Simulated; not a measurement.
Computed with an electronic-structure code on PBE0-D4/def2-TZVP structures; ΔE is electronic, products minus reactants. CCSD(T)/CBS is the MP2 limit (def2-TZVPP, def2-QZVPP) plus CCSD(T) − MP2 in def2-TZVPP, frozen cores. Functionals use def2-TZVPP. B3LYP here is the variant with VWN-RPA as its local correlation; programs differ in this. One conformer a species, not always the lowest.

Consider the formal exchange of groups at the Al–O bond: `C=C[O][AlH][F]` + `CCC(=N)N` → `N=[C](N)[AlH][F]` + `C=COCC`.

**Question.** Is it downhill or uphill in electronic energy at CCSD(T)/CBS, and by how much? (An estimate is asked.)

**Answer.** The program gave: Uphill: ΔE = +1.91 eV.

**Question.** What do these levels give: PBE-D4, PBE0-D4, B3LYP-D4, ωB97X-V, PBE, r2SCAN, B3LYP, HF/def2-TZVPP, SCS-MP2/def2-TZVPP, HF/def2-QZVPP, MP2/def2-QZVPP, SCS-MP2/def2-QZVPP? (Best estimate.)

**Answer.** The program gave: PBE-D4 1.70, PBE0-D4 1.82, B3LYP-D4 1.85, ωB97X-V 1.86, PBE 1.70, r2SCAN 1.85, B3LYP 1.85, HF/def2-TZVPP 2.06, SCS-MP2/def2-TZVPP 1.97, HF/def2-QZVPP 2.07, MP2/def2-QZVPP 1.98, SCS-MP2/def2-QZVPP 1.97 eV.

Largest T1 diagnostic among the species: 0.014.

From PBE to PBE0 (25 % exact exchange), in def2-TZVPP and without D4, ΔE moves by +0.12 eV. In def2-TZVPP, CCSD(T) changes the Hartree–Fock value by −0.15 eV (the triples alone add −0.05 eV) and MP2 changes it by −0.09 eV.

Wall-clock times of runs on species here (9 to 13 atoms): PBE-D4/def2-TZVPP single point (4 runs), 2.1 to 3.4 s each; B3LYP-D4/def2-TZVPP single point (4 runs), 3.5 to 6 s each; PBE0-D4/def2-TZVP relaxation (4 runs), 18 to 53 s each; PBE0-D4/def2-TZVP vibrational analysis (3 runs), 2.2 to 3.1 min each. They ran on 2 to 4 threads of various AMD EPYC and Arm Neoverse processors. The hosts were shared with other jobs. The program was a development build.
